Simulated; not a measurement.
`[AlH2][CH2][GeH3]` + `BO` → `BO[CH2][AlH2]` + GeH₄ at 500 K and 1 bar (substitution at a C–Ge bond).

Computed with an electronic-structure code on PBE0-D4/def2-TZVP structures; ΔE is electronic, products minus reactants. CCSD(T)/CBS is the MP2 limit (def2-TZVPP, def2-QZVPP) plus CCSD(T) − MP2 in def2-TZVPP, frozen cores. This one scheme is used for every species. For Ge outer-core shells are correlated without core-valence functions, which leaves a few kJ/mol of doubt a bond. Scalar relativity is left out up to krypton. Each species was taken in one conformer, which may not be the lowest.

```
            species  CCSD(T)/CBS energy (Eh)  H − E (kJ/mol)  S (J/(mol·K))
`[AlH2][CH2][GeH3]`              -2360.36980           209.4          408.0
               `BO`               -101.80414           113.6          256.0
    `BO[CH2][AlH2]`               -383.63629           216.4          389.9
               GeH₄              -2078.49493            99.4          244.6
```

H − E and S are ideal-gas, rigid-rotor, harmonic terms from PBE0-D4/def2-TZVP, for one conformer and one mirror image of each species. 1 Eh = 2625.50 kJ/mol, R = 8.31446 J/(mol·K).

Task: By hand: ΔE, ΔH, ΔS and ΔG.

Result: ΔE = (-383.63629) + (-2078.49493) − (-2360.36980) − (-101.80414) = 0.04272 Eh = 112.2 kJ/mol. Δ(H − E) = 216.4 + 99.4 − 209.4 − 113.6 = -7.2, so ΔH = 105.0 kJ/mol. ΔS = 389.9 + 244.6 − 408.0 − 256.0 = -29.5 J/(mol·K). ΔG = 105.0 − 500 × (-29.5)/1000 = 119.8 kJ/mol.

Task: By hand: the equilibrium constant, and the temperature at which ΔG would vanish if ΔH and ΔS stayed fixed.

Result: log₁₀ K = −ΔG/(RT ln 10) = -12.5. ΔH and −TΔS have one sign here, so there is no such temperature.

ΔH outweighs TΔS. A doubt of 5 kJ/mol in ΔE shifts log₁₀ K by 0.5 here. Other conformers and mirror images would add mixing entropy, several J/(mol·K) or more a flexible species. Modes under 60 cm⁻¹, often nearly free rotors, make the harmonic entropy too high. These are equilibria of isolated gas molecules and say nothing of rates. Largest T1 diagnostic: 0.014 (customary marks: 0.02 for closed shells, 0.045 for open ones).

Wall-clock times of runs on species here (5 to 10 atoms): PBE0-D4/def2-TZVPP single point (4 runs), 0.65 to 4 s each on 2 to 4 threads; PBE0-D4/def2-TZVP relaxation (4 runs), 2.5 to 45 s each on 2 to 4 threads; MP2/def2-QZVPP single point (2 runs), 24 to 25 s each on 2 to 4 threads; CCSD(T)/def2-QZVPP single point (2 runs), 33 to 37 s each on 2 threads; CCSD(T)/def2-TZVPP single point (4 runs), 2.5 to 76 s each on 2 to 4 threads; PBE0-D4/def2-TZVP vibrational analysis (4 runs), 13 s to 2.4 min each on 2 to 4 threads. The processor was Intel Xeon Platinum 8259CL (where recorded). Some hosts were shared, so the times are rough. The program was a development build.
